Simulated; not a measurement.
Basis-set series for C3H5BF2 (`C=CCB(F)F`). The species carries charge 0 and has multiplicity 1. Geometry: relaxed with PBE0-D4/def2-TZVP. It is one conformer, not always the lowest.

```
functional       basis  functions  energy (Eh)  HOMO (eV)  LUMO (eV)
   PBE0-D4  def2-TZVPP        256   -341.74980      -7.58       0.18
   PBE0-D4  def2-QZVPP        492   -341.76802      -7.59       0.10
   ωB97M-V  def2-TZVPP        256   -342.00108      -9.83       2.00
   ωB97M-V  def2-QZVPP        492   -342.01819      -9.84       1.63
```

(1) Give the rows for def2-SVP. (Best estimate.)

Results:

(1) The program gave:
| functional | basis | functions | energy (Eh) | HOMO (eV) | LUMO (eV) |
| --- | --- | --- | --- | --- | --- |
| PBE0-D4 | def2-SVP | 109 | -341.35212 | -7.49 | 0.40 |
| ωB97M-V | def2-SVP | 109 | -341.59138 | -9.75 | 2.59 |

Positive LUMOs are unbound and depend on the basis.

Wall times of runs on this molecule (11 atoms): PBE0-D4/def2-SVP single point, 0.55 s; PBE0-D4/def2-TZVP vibrational analysis, 80 s. They ran on 4 threads of AMD EPYC 9R45. The hosts were shared with other jobs. The program was a development build.
